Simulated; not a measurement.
Calculated with an electronic-structure code (gas phase, PBE0-D4/def2-TZVP geometries, no zero-point term in ΔE). CCSD(T)/CBS adds triple-zeta CCSD(T) − MP2 to the extrapolated MP2 energy (def2 sets, frozen cores). Functionals use def2-TZVPP. One conformer a species, not always the lowest.

`[BH2][Al]([CH3])[O][AlH2]` + `C[CH2][AlH2]` → `[BH2][Al]([CH3])[CH2]C` + `[AlH2][O][AlH2]`  (redistribution)

```json
{"level": "ωB97X-V", "ΔE (kJ/mol)": "1.4"}
{"level": "HF/def2-TZVPP", "ΔE (kJ/mol)": "2.8"}
{"level": "MP2/def2-TZVPP", "ΔE (kJ/mol)": "0.1"}
{"level": "CCSD/CBS(def2)", "ΔE (kJ/mol)": "0.9"}
```

Task: What does CCSD(T)/CBS give? (An estimate is asked.)

Result: Computed: +0.5 kJ/mol. The listed levels differ from it by 0.9, 2.3, -0.4, 0.4 kJ/mol.

Largest T1 diagnostic among the species: 0.013.

CCSD(T)/CBS has its own doubt, a few kJ/mol and more with outer-core shells, so smaller differences from it don't rank the levels.

Wall-clock times of runs on species here (7 to 15 atoms): PBE0-D4/def2-TZVPP single point (4 runs), 1.5 to 3.7 s each; CCSD(T)/def2-TZVPP single point (4 runs), 18 s to 16 min each. They ran on 2 to 4 threads of Arm Neoverse V1 (where recorded). Some hosts were shared, and the program was a development build.
